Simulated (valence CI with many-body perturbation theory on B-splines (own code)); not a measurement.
**Valence orbitals of Pa68+**

Calculated by relativistic CI+MBPT: five valence electrons over a frozen Dirac-Fock core [Ar], radial functions for each j: 7 s, 7 p, 8 d, 6 f, 4 g, 1 h, with the one-electron correlation potential Σ1, the two-electron term Σ2, the three-electron term Σ3, Breit, model QED; selected CI, second order for the rest, scaled by the run's own slope (own B-spline code, finite nucleus).

The last digits are not significant, and no measured levels were compared; by estimate large intervals hold to a few tenths of a per cent, small ones and those within an open d or f shell to about a per cent. Excitations out of the core, of the other parity, are not computed and may begin above about 331 eV (a cautious bound); beyond it only levels of the ground parity were kept, without lifetimes. Only levels of the ground parity were solved; by the run's estimate the other parity begins above the list, which can be wrong where configurations are misplaced.

These are the spectroscopic orbitals of the CI (the correlating ones are not listed), shaped by the core and the other valence electrons. h is the expectation value of the core's Dirac-Fock operator, without the valence repulsion; Σ1 is computed up to l = 3 at one energy for each symmetry, that of its lowest orbital but kept below the first core excitation, so for empty shells it is not the orbital's own correlation shift; Breit and QED include the response of the core.

```csv
Orbital,h (hartree),Σ1 (cm⁻¹),Breit (cm⁻¹),QED (cm⁻¹),⟨r⟩ (bohr)
4s1/2,-202.82,-9133,36496,28997,0.2787
5s1/2,-124.62,-3500,17503,14306,0.4539
6s1/2,-84.267,-1755,9523,7993,0.6734
4p1/2,-198.35,-11568,58047,3592,0.2721
5p1/2,-122.4,-4212,28440,1810,0.4495
6p1/2,-83.015,-2084,15518,1023,0.6713
4p3/2,-184.74,-9991,29579,5113,0.2941
5p3/2,-115.73,-3905,14894,2615,0.4766
6p3/2,-79.261,-1981,9510,1492,0.7039
3d3/2,-329.5,-22902,70111,-3968,0.1284
4d3/2,-179.01,-11803,26923,-1042,0.2743
5d3/2,-112.94,-4604,13203,-449,0.4620
3d5/2,-321.92,-19093,38015,-120,0.1331
4d5/2,-176.05,-10755,14641,344,0.2800
5d5/2,-111.45,-4108,7159,232,0.4689
4f5/2,-171.02,-29315,5046,-1036,0.2464
5f5/2,-109.11,-11338,2223,-488,0.4386
4f7/2,-169.88,-20818,1051,-370,0.2491
5f7/2,-108.5,-8107,619,-150,0.4418
5g7/2,-107.11,,474,-163,0.3926
5g9/2,-106.81,,-1.6,7.8,0.3944
```

Among the shells of the start configuration 3d5, Σ1 is largest in size for 3d3/2, where it is 0.032 % of h.

Lowest root of each symmetry, sizes in configuration state functions:

| J | Parity | Roots | Reference | Variational | Second order | Change by selected CI (cm⁻¹) | Change by second order (cm⁻¹) |
| --- | --- | --- | --- | --- | --- | --- | --- |
| 1/2 | even | 4 | 74 | 17746 | 1793 | -25101 | -2 |
| 3/2 | even | 7 | 127 | 25710 | 74893 | -22874 | -38 |
| 5/2 | even | 10 | 152 | 26923 | 145789 | -23346 | -117 |
| 7/2 | even | 7 | 137 | 24701 | 22907 | -21926 | -232 |
| 9/2 | even | 5 | 107 | 25041 | 18982 | -22788 | -191 |
| 11/2 | even | 3 | 67 | 25084 | 11170 | -21506 | -44 |
| 13/2 | even | 1 | 35 | 19617 | 6581 | -20128 | -9 |

The calculation behind this took 1.7 min (wall time) on one thread of Arm Neoverse N1. The host was shared, so the time is rough.
